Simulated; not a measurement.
Two structures, one formula

The two ends of one reaction step of C$_{2}$H$_{8}$AlN, singlet (PBE0-D4/def2-TZVP).

A:

```
12
angstrom
Al -0.7373 1.1840 1.2228
N -0.0329 0.0527 0.0545
C 0.4293 -1.2707 0.3960
C 0.1436 0.3507 -1.3461
H -0.2137 1.3572 -1.5760
H -0.8592 0.6974 2.7253
H -1.1946 2.6003 0.6803
H 1.4988 -1.3947 0.1733
H 0.2838 -1.4692 1.4604
H -0.1105 -2.0448 -0.1679
H 1.2012 0.2931 -1.6409
H -0.4085 -0.3562 -1.9818
```

B:

| atom | x (Å) | y (Å) | z (Å) |
| --- | --- | --- | --- |
| Al1 | -1.0492 | 1.2435 | 0.6933 |
| N2 | 0.1382 | -0.0897 | -0.2725 |
| C3 | 0.6752 | -1.1881 | 0.5035 |
| C4 | 0.4099 | 0.0166 | -1.5009 |
| H5 | -1.3780 | 2.2259 | -0.5334 |
| H6 | -2.2113 | 0.2598 | 1.1993 |
| H7 | -0.0254 | 1.7605 | 1.8153 |
| H8 | 1.3011 | -1.8485 | -0.1014 |
| H9 | 1.2551 | -0.7765 | 1.3315 |
| H10 | -0.1572 | -1.7492 | 0.9320 |
| H11 | -0.0079 | 0.8515 | -2.0566 |
| H12 | 1.0496 | -0.7059 | -2.0102 |

Computed with an electronic-structure code (basis: def2-TZVPP); correlated methods freeze the cores. B3LYP uses VWN-RPA correlation.

**Question.** Which structure is lower at CCSD(T), and by how much? (An estimate is asked for; the value comes from the calculation.)

**Answer.** The calculation gives: A, by 73.4 kJ/mol (electronic energy, against the other). By their contacts, A is C₂H₈AlN ([CH3][N]([CH3])[AlH2]) and B is C₂H₈AlN ([CH2][N]([CH3])[AlH3]).

All methods give the same order:

```
      method  E(B) − E(A) (kJ/mol)
       SPW92                  92.6
      PBE-D4                  78.4
     BLYP-D4                  68.1
   r2SCAN-D4                  78.7
      B97M-V                  66.2
     PBE0-D4                  83.9
    B3LYP-D4                  73.8
  r2SCAN0-D4                  84.0
    BHLYP-D4                  77.4
CAM-B3LYP-D4                  78.2
     wB97X-V                  79.1
     wB97M-V                  78.6
      B2PLYP                  77.4
    PBE-QIDH                  88.0
  RPA on PBE                  72.4
          HF                  62.3
         MP2                  85.7
        CCSD                  75.1
     CCSD(T)                  73.4
```

The T1 diagnostic stays at or below 0.013.

Labels in which every atom is bracketed show which atoms are joined, not bond orders.

For scale, one of the runs: CCSD(T)/def2-TZVPP, 247 basis functions, launched by `dft run in.yaml --threads 4 --pin off --events-out ev --progress --plain --max-ram 9574MiB`. Hardware: 4 CPU threads of an Arm Neoverse V2, shared host. Wall time 69 s; peak host memory 5 GiB.
